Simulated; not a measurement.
A set of 12 reactions (group exchange), with CCSD(T)/CBS values in kJ/mol:

| reaction | ΔE |
| --- | --- |
| `[SiH3]N[SiH2][GaH2]` + `[SnH4]` → `[GaH2][SiH2][SnH3]` + `N[SiH3]` | 16.8 |
| `C=[CH][Zn][CH]=C` + SiH₄ → `C=[CH][Zn][SiH3]` + `C=C` | -36.9 |
| `N[SiH2][CH2][AlH2]` + `C[SiH2]Cl` → `N[SiH2]C[SiH2]Cl` + `[CH3][AlH2]` | 8.9 |
| `F[SiH2]S[SiH](F)F` + `FCCF` → `F[SiH](F)S[SiH3]` + `FCC(F)F` | 186.4 |
| `CCB(N)F` + `CCC(=O)CC` → `NBF` + `CCCCC(=O)CC` | 42.9 |
| `CSCCN` + `[SnH4]` → `CS[CH2][SnH3]` + CH₃NH₂ | -12.2 |
| `CC1=[CH][AlH][CH2]1` + BH₃ → `BC1=[CH][AlH][CH2]1` + CH₄ | -51.0 |
| `BCO[SiH2][SiH3]` + `[AlH3]` → `BCO[SiH2][AlH2]` + SiH₄ | 3.4 |
| `[CH3][SnH2][I]` + `[AlH2][CH2]CI` → `[CH3][SnH2][CH2][AlH2]` + `ICI` | 131.6 |
| `[GaH2][NH][SiH2]Br` + SiH₄ → `[SiH3][SiH2]Br` + `[NH2][GaH2]` | 72.4 |
| `C=[CH][Zn][CH]=C` + CH₃SH → `C=CCS` + `C=[CH][ZnH]` | 18.6 |
| `C=[CH][Zn][CH]=C` + CH₄ → `C=[CH][Zn][CH3]` + `C=C` | 6.1 |

Gas-phase electronic energies from the program, PBE0-D4/def2-TZVP geometries. CCSD(T)/CBS adds triple-zeta CCSD(T) − MP2 to the extrapolated MP2 energy (def2 sets, frozen cores). This one scheme is used for every species. DFT in def2-TZVPP. B3LYP here is the variant with VWN-RPA as its local correlation; programs differ in this. def2 core potentials past Kr. For Br, Ga, I, Sn outer-core shells are correlated without core-valence functions, which leaves a few kJ/mol of doubt a bond. Scalar relativity is left out up to krypton. Each species was taken in one conformer, which may not be the lowest.

**Question.** Give the mean, mean absolute and largest difference (level minus CCSD(T)/CBS, kJ/mol) for: PBE-D4, r2SCAN-D4, ωB97X-V, ωB97M-V, r2SCAN, PBE0, B3LYP, HF/def2-TZVPP, MP2/def2-TZVPP, SCS-MP2/def2-TZVPP, MP2/def2-QZVPP, SCS-MP2/def2-QZVPP, HF/CBS(def2), MP2/CBS(def2). (Best estimate.)

**Answer.** The calculation gave: 
| level | mean | mean absolute | largest |
| --- | --- | --- | --- |
| PBE-D4 | -4.1 | 7.2 | -18.9 |
| r2SCAN-D4 | 0.4 | 5.4 | 10.5 |
| ωB97X-V | 1.2 | 4.4 | -12.2 |
| ωB97M-V | 1.7 | 3.9 | 9.9 |
| r2SCAN | 0.3 | 5.5 | 10.9 |
| PBE0 | -1.9 | 7.4 | -15.1 |
| B3LYP | 0.2 | 4.7 | 12.6 |
| HF/def2-TZVPP | 5.7 | 8.3 | 36.0 |
| MP2/def2-TZVPP | 2.8 | 4.0 | 12.4 |
| SCS-MP2/def2-TZVPP | 3.0 | 4.2 | 11.8 |
| MP2/def2-QZVPP | 2.4 | 3.6 | 9.8 |
| SCS-MP2/def2-QZVPP | 2.6 | 3.5 | 10.1 |
| HF/CBS(def2) | 6.0 | 7.7 | 35.8 |
| MP2/CBS(def2) | 1.9 | 3.3 | 9.8 |

The largest T1 diagnostic in the set is 0.015, for `C=[CH][ZnH]` (customary mark 0.02).

CCSD(T)/CBS is a level of theory with its own doubt, and the functionals carry their triple-zeta basis error, so these figures describe this set and don't rank the functionals.

Wall times of runs on species here (4 to 22 atoms): PBE-D4/def2-TZVPP single point (41 runs), 0.3 to 4 s each on 2 to 4 threads, plus one NVIDIA H100 GPU for 2 of the runs; B97M-V/def2-TZVPP single point (35 runs), 0.9 to 16 s each on 2 to 4 threads, plus one NVIDIA H100 GPU for 2 of the runs; PBE0-D4/def2-TZVP relaxation (41 runs), 0.85 s to 2.3 min each on 2 to 4 threads, plus one NVIDIA H100 GPU for 2 of the runs; PBE0-D4/def2-TZVP vibrational analysis (34 runs), 1.7 s to 4 min each on 2 to 4 threads, plus one NVIDIA H100 GPU for one of the runs. They ran on various AMD EPYC, Arm Neoverse and Intel Xeon processors (where recorded). Some hosts and some GPUs were shared, and the program was a development build.
